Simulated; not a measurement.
The numbers below are computed, except where a source is named.
Q: The einsteinium ion Es+ is in [Rn] 5f12. Code: a radial shooting solver on a logarithmic mesh with Libxc functionals. Model: non-relativistic Kohn-Sham, PBE, spin-polarised, spherical densities, point nucleus. Open shells are filled with parallel spins first. One electron is removed from 5f, 6s, 6p, 5d in turn, with full relaxation. Which removal costs least, and what does each cost?

A: 5f 17.688 eV; 6p 28.309 eV; 6s 43.899 eV; 5d 140.59 eV. The 5f electron leaves first.

Timing: 5 timed runs behind this needed 0.35 to 0.39 s of wall time each (median 0.38 s), on one thread (processor not recorded).
